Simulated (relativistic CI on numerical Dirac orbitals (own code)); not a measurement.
# Cn¹⁷⁺: q coefficients and field-shift factors

Method of calculation: Dirac-Coulomb-Breit CI, separate exchange-only KLI orbitals for each configuration, derivatives by finite differences, unscaled Slater integrals, QED left out (own radial code, finite nucleus).

Configurations in the expansion (outside the closed core [Xe] 4f14 5d10 6p6): 5f9 6s2, 5f11, 5f10 6s, 5f10 7s, 5f9 7s2. Levels of other configurations are missing.

With x = (α/α₀)² − 1 an excitation energy changes as ω = ω₀ + qx; K = 2q/ω₀ is the relative enhancement. Terms are leading LS components, so labels can repeat. The field-shift factor is F = δν/δ⟨r²⟩ for the transition from the lowest level.

Lowest level 5f9 6s2 6H°_15/2.

```tsv
Level	ω₀ (cm⁻¹)	q (cm⁻¹)	K	F (GHz/fm²)
5f9 6s2 4F°_9/2	14700.8	-2120	-0.288	1.95
5f9 6s2 4G°_11/2	18910.1	1412	0.149	4.45
5f9 6s2 4D°_3/2	26736.6	-3899	-0.292	3.56
5f9 6s2 2D°_5/2	43336.3	1899	0.0876	9.62
5f9 6s2 6H°_13/2	44634.2	47130	2.11	31.7
5f9 6s2 2F°_7/2	46990.5	12020	0.512	14.3
5f9 6s2 6H°_15/2	52836.2	38620	1.46	29.3
5f9 6s2 6F°_11/2	54450.6	47610	1.75	34
5f9 6s2 4F°_7/2	57779.3	44810	1.55	33.2
5f9 6s2 6F°_9/2	57999.6	47430	1.64	34.4
5f9 6s2 4D°_1/2	65352.7	44460	1.36	34.7
5f9 6s2 4K°_17/2	66308.2	40190	1.21	33
5f9 6s2 4D°_5/2	66924.0	46790	1.4	36
5f9 6s2 4M°_21/2	69683.3	41360	1.19	34.4
5f9 6s2 4L°_19/2	70204.8	40690	1.16	34.1
5f9 6s2 4H°_13/2	77015.8	43400	1.13	36.5
5f9 6s2 4G°_5/2	77457.2	49240	1.27	39.3
5f9 6s2 2I°_11/2	79197.6	41380	1.05	36
5f9 6s2 2H°_9/2	79770.6	41720	1.05	36.1
5f9 6s2 4P°_3/2	82501.2	44340	1.07	37.9
5f9 6s2 6P°_7/2	85001.7	49280	1.16	40.4
5f9 6s2 2K°_15/2	86048.0	41710	0.969	37.7
5f9 6s2 2H°_9/2	88258.9	42360	0.96	38.5
```

At this charge energies of transitions that change n are usually good to better than 1 %, and those within a shell (Δn = 0) to a few per cent. Terms inside the open d or f shell come out 10 to 20 % too wide with unscaled integrals.
